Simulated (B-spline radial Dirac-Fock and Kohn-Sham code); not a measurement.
**Scattering functions of Lr⁹⁺**

System: the Lr⁹⁺ ion, configuration [Rn] 5f8.

Input file task.json (cfg lists n, l and occupation; rrms is the nuclear radius in fm):

```json
{"items": [{
  "Z": 103,
  "q": 9,
  "cfg": [[1, 0, 2], [2, 0, 2], [2, 1, 6], [3, 0, 2], [3, 1, 6], [3, 2, 10], [4, 0, 2], [4, 1, 6], [4, 2, 10], [4, 3, 14], [5, 0, 2], [5, 1, 6], [5, 2, 10], [5, 3, 8], [6, 0, 2], [6, 1, 6]],
  "A": 266,
  "rrms": 5.9465,
  "do": ["scatter"],
  "s": [0.0, 0.05, 0.1, 0.15, 0.2, 0.25, 0.3, 0.35, 0.4, 0.45, 0.5, 0.6, 0.7, 0.8, 0.9, 1.0, 1.1, 1.2, 1.4, 1.6, 1.8, 2.0, 2.5, 3.0, 3.5, 4.0, 5.0, 6.0],
  "pz": [0, 0.1, 0.2, 0.3, 0.4, 0.5, 0.6, 0.8, 1.0, 1.2, 1.4, 1.6, 1.8, 2.0, 2.5, 3.0, 4.0, 5.0, 7.0, 10.0, 15.0, 20.0, 30.0, 40.0, 60.0, 100.0],
  "hv_scatter": [5000, 10000, 17479.3, 50000, 100000, 200000, 500000, 1000000]
}]}
```

Run with: `python xray_run.py task.json out`

Model: Dirac-Fock densities. Program: a radial finite-basis atomic code. f₀ is the Fourier transform of the spherical electron density, S the Waller-Hartree incoherent function, and s = sin θ/λ. The electron scattering factor follows from the Mott-Bethe formula f_e = 0.023934 Å⁻¹·(Z − f₀)/s².

| s (Å⁻¹) | f₀ | S | f_e (Å) |
| --- | --- | --- | --- |
| 0 | 94.000 | 0.000 | – |
| 0.05 | 93.415 | 0.557 | 91.761 |
| 0.1 | 91.717 | 2.097 | 27.005 |
| 0.15 | 89.061 | 4.304 | 14.827 |
| 0.2 | 85.676 | 6.825 | 10.366 |
| 0.25 | 81.818 | 9.410 | 8.111 |
| 0.3 | 77.738 | 11.942 | 6.718 |
| 0.35 | 73.644 | 14.395 | 5.735 |
| 0.4 | 69.694 | 16.768 | 4.982 |
| 0.45 | 65.984 | 19.050 | 4.375 |
| 0.5 | 62.562 | 21.220 | 3.871 |
| 0.6 | 56.591 | 25.192 | 3.085 |
| 0.7 | 51.632 | 28.769 | 2.509 |
| 0.8 | 47.445 | 32.104 | 2.078 |
| 0.9 | 43.840 | 35.253 | 1.748 |
| 1 | 40.688 | 38.214 | 1.491 |
| 1.1 | 37.902 | 40.988 | 1.288 |
| 1.2 | 35.413 | 43.583 | 1.123 |
| 1.4 | 31.108 | 48.204 | 0.878 |
| 1.6 | 27.438 | 52.026 | 0.706 |
| 1.8 | 24.249 | 55.175 | 0.582 |
| 2 | 21.510 | 57.884 | 0.488 |
| 2.5 | 16.619 | 63.683 | 0.331 |
| 3 | 13.913 | 68.621 | 0.237 |
| 3.5 | 12.202 | 72.687 | 0.177 |
| 4 | 10.735 | 75.857 | 0.138 |
| 5 | 8.072 | 80.251 | 0.091 |
| 6 | 6.231 | 83.228 | 0.064 |

f₀ starts at the number of electrons, 94, and has fallen to half at s ≈ 0.81 Å⁻¹. The sum of ⟨r²⟩ over the electrons is 32.00 bohr². For an ion f_e diverges as s goes to zero, because of the net charge.

Values without a named source are computed, but for edge energies of neutral atoms, which are taken from tables.
